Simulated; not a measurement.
Species: At29+. Configuration: [Kr] 4d10 4f10. All-electron calculation, scalar-relativistic Kohn-Sham, r2SCAN, spin-polarised, spherical densities, finite nucleus; open shells are filled with parallel spins first (spin-orbit coupling, left out, can overturn this in heavy ions); meta-GGA in the generalised Kohn-Sham scheme; Fermi nuclear charge, rms radius 5.5391 fm. Program: a radial shooting solver on a logarithmic mesh with Libxc functionals.

Normalised radial functions P(r) = r R(r), r in bohr:

```
   r/bohr * 4f down (the largest magnitude, 1.71, reaches the edge; | marks zero)
0.0008561 *
 0.001227 *
 0.001773 *
 0.002562 *
 0.003672 *
 0.005305 *
 0.007665 *
  0.01099 *
  0.01587 *
  0.02293 *
  0.03287 |*
   0.0475 | *
  0.06862 |    *
  0.09836 |           *
   0.1421 |                         *
   0.2053 |                                           *
   0.2943 |                                                      *
   0.4252 |                                               *
   0.6144 |                         *
   0.8806 |      *
    1.272 |*
```

4f down: eigenvalue -1031.9 eV, 0 radial nodes, <r> = 0.377 bohr, 90 % of the charge inside 0.575 bohr.

The run behind this took 0.16 s of wall time on one thread (processor not recorded).
